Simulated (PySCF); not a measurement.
Intended: H2Se, triplet, at the geometry of the source list (a higher spin typed on purpose: for a closed-shell molecule this is an excited state), WB97X/def2-SVP (PySCF).

Here is a job for PySCF.
```python
from pyscf import gto, scf, dft

mol = gto.Mole()
mol.atom = '''
    Se   -0.00260000    0.66900000    0.00000000
    H    -1.03130000   -0.33780000    0.00000000
    H     1.03390000   -0.33120000   -0.00000000
'''
mol.basis = 'def2-svp'
mol.spin = 2
mol.verbose = 3
mol.build()

mf = dft.UKS(mol)
mf.xc = 'wb97x'
mf.disp = 'd3-bj'
mf.kernel()
```

The log (banner, timings and long lists left out):

```
Traceback (most recent call last):
  File "input.py", line 17, in <module>
    mf.kernel()
  File "<string>", line 2, in kernel
  File "site-packages/pyscf/scf/hf.py", line 2099, in scf
  File "site-packages/pyscf/scf/hf.py", line 133, in kernel
  File "site-packages/pyscf/scf/hf.py", line 311, in energy_tot
  File "site-packages/pyscf/scf/dispersion.py", line 256, in check_disp
ValueError: Unknown dispersion version d3-bj.
```

Q: Why isn't this the intended calculation, and what should change?

A: The dispersion key is misspelt. The run stops with an error: `ValueError: Unknown dispersion version d3-bj.`. Mend: drop it, as the mended run does. The valid spelling is d3bj, but that would add a dispersion term, which the intended plain WB97X calculation doesn't have.
```diff
 mf.xc = 'wb97x'
-mf.disp = 'd3-bj'
 mf.kernel()
```
The mended run converges to -2402.28503 Eh.
